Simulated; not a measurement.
Reaction (ligand exchange at a B–O bond): `BO[SiH](C)F` + `CC=N` → `BN=CC` + `C[SiH](O)F`

Isolated molecules relaxed with PBE0-D4/def2-TZVP; ΔE leaves out vibrations. CCSD(T)/CBS is the MP2 limit (def2-TZVPP, def2-QZVPP) plus CCSD(T) − MP2 in def2-TZVPP, frozen cores. DFT in def2-TZVPP. B3LYP here is the variant with VWN-RPA as its local correlation; programs differ in this. One conformer a species, not always the lowest.

`BO[SiH](C)F`:

Z-matrix (Å, degrees):
```
Si
O 1 1.648
F 1 1.594 2 106.8
C 1 1.841 2 109.1 3 118.2
H 1 1.481 2 109.5 3 -115.9
B 2 1.349 1 132.4 3 102.9
H 4 1.093 1 110.6 2 63.5
H 4 1.092 1 110.6 2 -56.4
H 4 1.092 1 110.7 2 -176.6
H 6 1.198 2 118.1 1 -178.1
H 6 1.203 2 120.0 1 2.3
```

`CC=N`:

Cartesian coordinates in Å:
```
C 0.698 -0.369 0.221
C -0.485 0.118 -0.548
N -1.424 0.859 -0.142
H 1.625 -0.043 -0.262
H 0.687 -0.003 1.250
H 0.719 -1.463 0.233
H -0.537 -0.212 -1.591
H -1.283 1.112 0.839
```

`BN=CC`:

Cartesian coordinates in Å:
```
B -1.961 -0.190 0.704
N -0.828 -0.164 -0.034
C 0.222 -0.134 -0.698
C 1.558 0.252 -0.154
H -2.633 0.800 0.768
H -2.260 -1.203 1.270
H 0.190 -0.406 -1.761
H 1.952 1.111 -0.705
H 1.491 0.499 0.904
H 2.270 -0.567 -0.293
```

`C[SiH](O)F`:

```xyz
9

C     0.755   -0.072    0.871
Si   -0.695    0.220   -0.240
O    -0.303    0.203   -1.827
F    -1.763   -0.934    0.064
H     0.447   -0.047    1.919
H     1.516    0.698    0.721
H     1.213   -1.047    0.681
H    -1.364    1.517   -0.017
H     0.195   -0.538   -2.174
```

```csv
level,ΔE (kcal/mol),difference from CCSD(T)/CBS
PBE-D4,-1.5,-5.7
r2SCAN-D4,0.6,-3.6
PBE0-D4,0.9,-3.3
B3LYP-D4,1.7,-2.5
ωB97X-V,4.2,0.0
ωB97M-V,3.5,-0.7
B2PLYP,3.0,-1.2
PBE,-1.6,-5.8
r2SCAN,0.6,-3.6
PBE0,0.7,-3.5
B3LYP,1.5,-2.7
HF/def2-TZVPP,9.3,5.1
MP2/def2-TZVPP,4.0,-0.2
SCS-MP2/def2-TZVPP,5.3,1.1
CCSD/def2-TZVPP,5.4,1.2
CCSD(T)/def2-TZVPP,4.7,0.5
HF/def2-QZVPP,9.5,5.3
MP2/def2-QZVPP,3.8,-0.4
SCS-MP2/def2-QZVPP,5.2,1.0
HF/CBS(def2),9.6,5.4
MP2/CBS(def2),3.5,-0.7
CCSD/CBS(def2),4.9,0.7
CCSD(T)/CBS,4.2,0
```

Largest T1 diagnostic among the species: 0.015.

From PBE to PBE0 (25 % exact exchange), in def2-TZVPP and without D4, ΔE moves by +2.4 kcal/mol. In def2-TZVPP, CCSD(T) changes the Hartree–Fock value by −4.6 kcal/mol (the triples alone add −0.7 kcal/mol) and MP2 changes it by −5.3 kcal/mol.

CCSD(T)/CBS has its own doubt, a few kJ/mol and more with outer-core shells, so smaller differences from it don't rank the levels.

Wall times of runs on species here (8 to 11 atoms): PBE-D4/def2-TZVPP single point (4 runs), 1.1 to 2.5 s each on 2 to 4 threads; B3LYP-D4/def2-TZVPP single point (4 runs), 1.3 to 3.9 s each on 2 to 4 threads; B97M-V/def2-TZVPP single point (3 runs), 2.7 to 7.5 s each on 2 threads; wB97M-V/def2-TZVPP single point (4 runs), 3.6 to 9.5 s each on 2 to 4 threads; PBE0-D4/def2-TZVP relaxation (4 runs), 18 to 36 s each on 2 to 4 threads; PBE0-D4/def2-TZVP vibrational analysis (3 runs), 29 s to 1.8 min each on 2 threads. The processor was Arm Neoverse V2 (where recorded). Some hosts were shared with other jobs. The program was a development build.
